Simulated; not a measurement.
def2 core potentials replace the inner electrons of Sn.

Z-matrix (Å, degrees):
```
Sn
N 1 2.0306
C 2 1.4344 1 122.17
H 3 1.1017 2 111.30 1 17.00
H 3 1.1096 4 106.91 2 -122.15
H 3 1.1118 4 106.87 5 -113.89
C 2 1.4363 3 114.59 4 -178.98
H 7 1.1009 2 110.18 3 -178.47
H 7 1.1095 8 107.73 2 121.87
H 7 1.1120 8 107.62 9 114.69
N 1 2.0391 2 108.42 3 76.06
C 11 1.4341 1 123.38 2 -169.68
H 12 1.1015 11 111.25 1 20.99
H 12 1.1093 13 106.81 11 -121.74
H 12 1.1126 13 106.93 14 -113.74
C 11 1.4362 12 114.49 13 -177.83
H 16 1.1013 11 110.42 12 177.24
H 16 1.1090 17 107.18 11 121.30
H 16 1.1119 17 107.49 18 114.48
N 1 2.0470 2 101.96 3 -170.56
C 20 1.4358 1 120.11 2 -138.66
H 21 1.1013 20 110.42 1 26.65
H 21 1.1088 22 107.16 20 -121.11
H 21 1.1129 22 107.49 23 -114.26
C 20 1.4358 21 114.52 22 -179.03
H 25 1.1024 20 110.83 21 175.90
H 25 1.1088 26 106.70 20 120.99
H 25 1.1136 26 107.53 27 113.84
C 1 2.1867 2 112.34 3 -48.03
C 29 1.5252 1 110.06 2 83.01
H 30 1.1006 29 112.36 1 57.98
H 30 1.1011 31 107.44 29 123.81
H 30 1.1063 31 107.57 32 115.11
C 29 1.5266 30 110.72 31 177.05
H 34 1.1006 29 112.35 30 -59.74
H 34 1.1014 35 107.57 29 123.74
H 34 1.1062 35 107.61 36 115.24
C 29 1.5276 30 110.66 31 -60.72
H 38 1.1014 29 112.39 30 55.94
H 38 1.1015 39 107.64 29 -123.85
H 38 1.1060 39 107.11 40 -115.30
```
Charge 0, spin multiplicity 1.

Question: Give the adiabatic electron affinity (no zero-point term), vertical ionisation energy (Delta-SCF) and HOMO at the level PBE0-D3(BJ)/def2-SVP.

Answer: 
```
Property                                            Result
------------------------------------------------  --------
adiabatic electron affinity (no zero-point term)  -0.11 eV
vertical ionisation energy (Delta-SCF)             6.96 eV
HOMO                                              -5.55 eV
```
